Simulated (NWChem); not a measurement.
```
               SMILES           formula  geometry optimised at
-  ------------------  ----------------  ---------------------
A         [I][GaH][I]             GaHI2          PBE0/def2-SVP
B  [Cl][Al]([Cl])[OH]           AlHOCl2    PBE-D3(BJ)/def2-SVP
C    [F][ZrH]([F])[F]             ZrHF3    PBE-D3(BJ)/def2-SVP
D      [O](C)[Ge][SH]  CH4GeOS, singlet    PBE-D3(BJ)/def2-SVP
```

Q: Rank by dipole moment, lowest first, as NWChem gives it at N12/def2-SVP; def2 core potentials past Kr. Flexible species stand in one conformer each, which need not be the lowest.

A: C (0.11 D), A (0.74 D), B (1.86 D), D (2.16 D)
